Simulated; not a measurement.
The gradient vanishes at this geometry of SiH2Cl2.

```xyz
5

Si     0.2482     0.2628     0.3685
Cl     2.2532     0.2396    -0.2300
Cl    -2.1245     0.5523    -0.3941
H      0.0370    -0.9018     1.2639
H     -0.4139    -0.1527    -1.0083
```
Charge 0, spin multiplicity 3.

Task: Is this stationary point a minimum or a saddle point for B3LYP (VWN5)/def2-TZVP, unrestricted? Give the evidence from the Hessian.

Result: Minimum. Vibrational wavenumbers (cm⁻¹): 88, 124, 256, 471, 700, 740 (the lowest ones). At this level the state lies 98.4 kcal/mol above the end found at multiplicity 1. At this point <S²> = 2.01.
